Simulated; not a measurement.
Computed with an electronic-structure code on PBE0-D4/def2-TZVP structures; ΔE is electronic, products minus reactants. CCSD(T)/CBS adds triple-zeta CCSD(T) − MP2 to the extrapolated MP2 energy (def2 sets, frozen cores). This one scheme is used for every species. DFT in def2-TZVPP. For Ge outer-core shells are correlated without core-valence functions, which leaves a few kJ/mol of doubt a bond. Scalar relativity is left out up to krypton. Each species was taken in one conformer, which may not be the lowest.

`N[CH](F)[GeH3]` + NH₃ → `[NH2][GeH3]` + `NCF`  (ligand exchange at a Ge–C bond)

`N[CH](F)[GeH3]`:

Cartesian coordinates in Å:
```
N 0.876 1.229 0.114
C 0.698 -0.162 0.118
F 1.325 -0.803 -0.980
Ge -1.226 -0.639 0.071
H 0.448 1.687 -0.678
H 1.845 1.510 0.193
H 1.177 -0.585 1.006
H -1.890 0.209 -1.028
H -1.387 -2.131 -0.245
H -1.867 -0.316 1.429
```

NH₃:

Cartesian coordinates in Å:
```
N 0.094 -0.157 0.214
H -0.782 0.300 0.438
H 0.753 0.570 -0.036
H -0.065 -0.713 -0.617
```

`[NH2][GeH3]`:

Cartesian coordinates in Å:
```
N 0.231 0.577 -0.982
Ge -0.118 -0.183 0.661
H 1.062 0.213 -1.429
H -0.536 0.498 -1.635
H -1.371 0.512 1.215
H -0.372 -1.709 0.622
H 1.104 0.092 1.549
```

`NCF`:

Z-matrix (Å, degrees):
```
C
F 1 1.406
N 1 1.402 2 113.7
H 1 1.092 2 106.1 3 121.3
H 1 1.092 2 106.1 3 -121.3
H 3 1.010 1 112.8 2 62.5
H 3 1.010 1 112.8 2 -62.5
```

```csv
level,ΔE (eV)
r2SCAN-D4,-0.28
PBE0-D4,-0.28
PBE,-0.26
HF/def2-QZVPP,-0.52
```

Question: What does CCSD(T)/CBS give? (Best estimate.)

Answer: The calculation gave: -0.29 eV. The listed levels differ from it by 0.01, 0.01, 0.03, -0.23 eV.

Largest T1 diagnostic among the species: 0.012.

The D4 term adds +0.05 eV with B3LYP and +0.03 eV with PBE0; it sums over pairs of atoms, weighted by their polarisabilities, and B3LYP, whose exchange is more repulsive, gets the larger term. In def2-TZVPP, CCSD(T) changes the Hartree–Fock value by +0.20 eV (the triples alone add +0.03 eV) and MP2 changes it by +0.19 eV. From PBE to PBE0 (25 % exact exchange), in def2-TZVPP and without D4, ΔE moves by −0.05 eV.

B3LYP here is the variant with VWN-RPA as its local correlation; programs differ in this.

CCSD(T)/CBS has its own doubt, a few kJ/mol and more with outer-core shells, so smaller differences from it don't rank the levels.

Wall-clock times of runs on species here (4 to 10 atoms): PBE0-D4/def2-TZVPP single point (4 runs), 0.46 to 2.1 s each on 2 to 4 threads; r2SCAN-D4/def2-TZVPP single point (4 runs), 1.4 to 2.8 s each on 2 to 4 threads; PBE0-D4/def2-TZVP relaxation (4 runs), 2.4 to 17 s each on 2 to 4 threads; CCSD(T)/def2-QZVPP single point, 10 s on 2 threads; CCSD(T)/def2-TZVPP single point (4 runs), 1.6 to 36 s each on 2 to 4 threads; PBE0-D4/def2-TZVP vibrational analysis (3 runs), 7.5 to 38 s each on 2 threads. They ran on various AMD EPYC, Arm Neoverse and Intel Xeon processors (where recorded). Some hosts were shared with other jobs. The program was a development build.
